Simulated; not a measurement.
Reaction (formal exchange of groups at the Si–N bond): `B[SiH2]N[SiH3]` + `CBr` → `B[SiH2]CBr` + `N[SiH3]`

Gas-phase electronic energies from the program, PBE0-D4/def2-TZVP geometries. CCSD(T)/CBS is the MP2 limit (def2-TZVPP, def2-QZVPP) plus CCSD(T) − MP2 in def2-TZVPP, frozen cores. This one scheme is used for every species. Functionals use def2-TZVPP. B3LYP here is the variant with VWN-RPA as its local correlation; programs differ in this. For Br outer-core shells are correlated without core-valence functions, which leaves a few kJ/mol of doubt a bond. Scalar relativity is left out up to krypton. One conformer a species, not always the lowest.

```
             level  ΔE (kJ/mol)  difference from CCSD(T)/CBS
            PBE-D4         54.7                         -5.0
         r2SCAN-D4         60.0                          0.3
           PBE0-D4         57.9                         -1.8
          B3LYP-D4         63.2                          3.5
           ωB97X-V         60.9                          1.2
           ωB97M-V         60.3                          0.6
            B2PLYP         62.5                          2.8
               PBE         53.9                         -5.8
            r2SCAN         59.7                          0.0
              PBE0         57.1                         -2.6
             B3LYP         62.0                          2.3
     HF/def2-TZVPP         71.5                         11.8
    MP2/def2-TZVPP         61.2                          1.5
SCS-MP2/def2-TZVPP         63.5                          3.8
   CCSD/def2-TZVPP         62.3                          2.6
CCSD(T)/def2-TZVPP         60.8                          1.1
     HF/def2-QZVPP         72.4                         12.7
    MP2/def2-QZVPP         60.9                          1.2
SCS-MP2/def2-QZVPP         63.2                          3.5
      HF/CBS(def2)         72.5                         12.8
     MP2/CBS(def2)         60.1                          0.4
    CCSD/CBS(def2)         61.2                          1.5
       CCSD(T)/CBS         59.7                            0
```

Largest T1 diagnostic among the species: 0.011.

In def2-TZVPP, CCSD(T) changes the Hartree–Fock value by −10.6 kJ/mol (the triples alone add −1.4 kJ/mol) and MP2 changes it by −10.2 kJ/mol. From PBE to PBE0 (25 % exact exchange), in def2-TZVPP and without D4, ΔE moves by +3.2 kJ/mol.

CCSD(T)/CBS has its own doubt, a few kJ/mol and more with outer-core shells, so smaller differences from it don't rank the levels.

Wall-clock times of runs on species here (5 to 12 atoms): PBE-D4/def2-TZVPP single point (4 runs), 0.65 to 2.7 s each; B3LYP-D4/def2-TZVPP single point (4 runs), 0.85 to 5.5 s each; B97M-V/def2-TZVPP single point (3 runs), 2 to 6.5 s each; PBE0-D4/def2-TZVP relaxation (4 runs), 4 to 44 s each; PBE0-D4/def2-TZVP vibrational analysis (3 runs), 15 s to 2.2 min each; CCSD(T)/def2-TZVPP single point (4 runs), 3.6 s to 2.3 min each. They ran on 2 to 4 threads of Arm Neoverse V1 or Arm Neoverse V2 (where recorded). Some hosts were shared, and the program was a development build.
